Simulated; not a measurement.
Two members of one family (Series SiMe3X), computed with an electronic-structure code in the gas phase. The two geometries come from different levels. Binding counts from free atoms in the multiplicity of their measured ground term, without zero-point energy. A dash marks a value that wasn't run or was left out as unsound. The structures are stationary points that may keep the symmetry of their start.

First: Si(NMeEt)Me3 (singlet, charge 0, PBE-D4/def2-SVP geometry).

```csv
atom,x (Å),y (Å),z (Å)
Si1,-0.6198,-0.7738,0.0036
N2,0.9144,0.0724,-0.2299
C3,2.0089,-0.1660,0.6913
C4,1.0151,1.3180,-0.9785
C5,0.6841,2.5927,-0.1885
H6,2.9912,-0.1361,0.1632
H7,2.0726,0.5690,1.5329
H8,1.9206,-1.1713,1.1524
H9,2.0506,1.4017,-1.3865
H10,0.3499,1.2593,-1.8670
H11,0.8345,3.5000,-0.8095
H12,-0.3722,2.5871,0.1544
H13,1.3253,2.6952,0.7108
C14,-1.7523,-0.3586,-1.4510
H15,-2.6909,-0.9444,-1.3679
H16,-1.2809,-0.6140,-2.4218
H17,-2.0333,0.7143,-1.4732
C18,-1.4761,-0.2807,1.6245
H19,-2.4060,-0.8640,1.7902
H20,-1.7430,0.7962,1.6246
H21,-0.8103,-0.4600,2.4956
C22,-0.2918,-2.6374,0.0505
H23,0.3279,-2.9350,0.9220
H24,0.2310,-2.9721,-0.8685
H25,-1.2496,-3.1927,0.1261
```

| level | HOMO (eV) | LUMO (eV) | gap (eV) | vertical IE (eV) | vertical triplet (eV) | binding per atom (eV) |
| --- | --- | --- | --- | --- | --- | --- |
| PBE-D4/def2-SVP | -4.49 | 0.53 | 5.02 | – | – | 4.07 |
| PBE-D4/def2-TZVP | -4.66 | 0.03 | 4.70 | 7.53 | 5.24 | 4.04 |
| PBE0-D4/def2-SVP | -5.84 | 1.36 | 7.20 | – | – | 4.03 |
| PBE0-D4/def2-TZVP | -5.95 | 0.81 | 6.76 | 7.68 | 5.68 | 4.00 |
| ωB97X-V/def2-TZVP | -8.33 | 2.60 | 10.93 | – | – | 4.00 |

Second: SiMe3(NHtBu) (singlet, charge 0, r2SCAN-D4/def2-SVP geometry).

Cartesian coordinates in Å:
```
Si -0.509 -0.585 -1.174
C -0.704 0.106 -2.912
H -1.283 1.046 -2.916
H -1.234 -0.609 -3.562
H 0.276 0.312 -3.373
C 0.433 -2.214 -1.258
H 1.469 -2.050 -1.594
H -0.053 -2.895 -1.978
H 0.473 -2.737 -0.290
C -2.221 -0.944 -0.462
H -2.173 -1.351 0.562
H -2.755 -1.685 -1.081
H -2.839 -0.030 -0.428
N 0.384 0.654 -0.317
C 0.673 0.813 1.112
C 0.931 -0.559 1.741
C 1.933 1.678 1.253
C -0.499 1.496 1.840
H 0.359 1.559 -0.786
H 1.183 -0.453 2.807
H 0.039 -1.205 1.675
H 1.765 -1.069 1.233
H 2.783 1.201 0.740
H 2.199 1.833 2.312
H 1.775 2.670 0.799
H -1.413 0.886 1.761
H -0.710 2.480 1.387
H -0.280 1.655 2.909
```

Task: Estimate the same table for the second.

Result: 
| level | HOMO (eV) | LUMO (eV) | gap (eV) | vertical IE (eV) | vertical triplet (eV) | binding per atom (eV) |
| --- | --- | --- | --- | --- | --- | --- |
| PBE-D4/def2-SVP | -4.82 | 0.46 | 5.28 | – | – | 4.12 |
| PBE-D4/def2-TZVP | -5.03 | -0.07 | 4.96 | 7.89 | 5.31 | 4.09 |
| PBE0-D4/def2-SVP | -6.22 | 1.30 | 7.52 | – | – | 4.08 |
| PBE0-D4/def2-TZVP | -6.36 | 0.71 | 7.08 | 8.09 | 5.67 | 4.05 |
| ωB97X-V/def2-TZVP | -8.78 | 2.49 | 11.27 | 8.28 | – | 4.04 |

Cost: 24 timed runs behind this (inputs of 25 to 28 atoms) took 3.1 to 69 s of wall time each (median 9.8 s), on 2 to 4 threads of AMD EPYC 7R13 or Intel Xeon at 2.5 GHz, plus one NVIDIA H100 GPU for 14 of the runs. For example: PBE-D4/def2-SVP single point (2 runs, 25 to 28 atoms), 3.3 to 4.8 s each on 2 to 4 threads, plus one NVIDIA H100 GPU for one of the runs; PBE-D4/def2-TZVP single point (7 runs, 25 to 28 atoms), 3.8 to 23 s each on 2 to 4 threads, plus one NVIDIA H100 GPU for 4 of the runs; PBE0-D4/def2-TZVP single point (7 runs, 25 to 28 atoms), 3.1 to 69 s each on 2 to 4 threads, plus one NVIDIA H100 GPU for 4 of the runs; PBE-D4/def2-SVP relaxation (25 atoms), 30 s on 4 threads. This isn't a like-for-like benchmark. The hosts and some GPUs were shared with other jobs. The program was a development build.
